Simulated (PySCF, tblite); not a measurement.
# A complex of selenium difluoride and dimethyl ether

A gas-phase complex of selenium difluoride and dimethyl ether; neutral, singlet. The structure comes from a short search (6 tight-binding starts) and was relaxed by PBE0-D3(BJ)/def2-SVPD; another way of binding may lie lower. No frequency run checks that it is a minimum.

Parts: 1 = selenium difluoride (F[Se]F), atoms 1–3; 2 = dimethyl ether (COC), atoms 4–12.

```tsv
atom	part	x (Å)	y (Å)	z (Å)
F1	1	0.961	0.239	-0.101
Se2	1	-0.273	0.769	1.077
F3	1	-0.518	-0.885	1.672
C4	2	-3.170	0.585	2.433
O5	2	-1.931	1.200	2.723
C6	2	-1.478	0.955	4.039
H7	2	-3.088	-0.511	2.515
H8	2	-3.943	0.952	3.126
H9	2	-3.436	0.855	1.406
H10	2	-1.307	-0.121	4.197
H11	2	-2.218	1.324	4.766
H12	2	-0.534	1.497	4.166
```

```json
{"contact": "Se2···O5", "kind (by geometry)": "short chalcogen bond", "distance (Å)": "2.376", "angle (°)": "173"}
```

Interaction energies are complex less parts, with the parts frozen as they stand in it; counterpoise-corrected, in kcal/mol (PySCF).

Give the interaction energy at each level run.


| level | interaction | superposition error removed |
| --- | --- | --- |
| wB97M-D3(BJ)/def2-SVPD | -11.60 | -1.92 |
| PBE0-D3(BJ)/def2-SVPD | -12.75 | -1.91 |

What holds them together? Decompose the wB97M-D3(BJ)/def2-SVPD energy: frozen parts, their antisymmetrised product, then relaxation.

electrostatic -29.4, Pauli repulsion +36.9, orbital relaxation -18.5, dispersion correction -2.6 kcal/mol, which sum to the value before the counterpoise correction; the Pauli term holds the exchange-correlation of the frozen density too. Of the attraction, 58 % is electrostatic, 37 % is orbital relaxation, 5 % is dispersion correction.

The parts were also relaxed and run alone, at the levels used for the complex: shieldings by PBE0/pcSseg-1; core levels by delta-SCF with SCAN, pcX-2 on the ionised atom and pcseg-1 elsewhere, spin-free X2C.

Values alone: F1–Se2 bond (Å): 1.754; shielding of Se2 (ppm): -2087.6; shielding of O5 (ppm): 333.9; shielding of F1 (ppm): 384.9; F1 1s core level (eV): 692.89; F3 1s core level (eV): 692.89; O5 1s core level (eV): 538.54.

How do these values change when the complex forms?


```csv
property,alone,in the complex,change
F1–Se2 bond (Å),1.754,1.786,+0.032
shielding of Se2 (ppm),-2087.6,-1471.2,+616.5
shielding of O5 (ppm),333.9,296.2,-37.7
shielding of F1 (ppm),384.9,286.2,-98.8
F1 1s core level (eV),692.89,690.91,-1.99
F3 1s core level (eV),692.89,691.64,-1.25
O5 1s core level (eV),538.54,539.49,+0.95
```

Shieldings and excitations lack spin-orbit coupling, which matters at and next to atoms heavier than Zn.

The 4 runs behind this took 4.6 min in all, one thread each of AMD EPYC 7R43 64-Core on a shared host, launched as `OMP_NUM_THREADS=1 python cluster_run.py task.json out`.
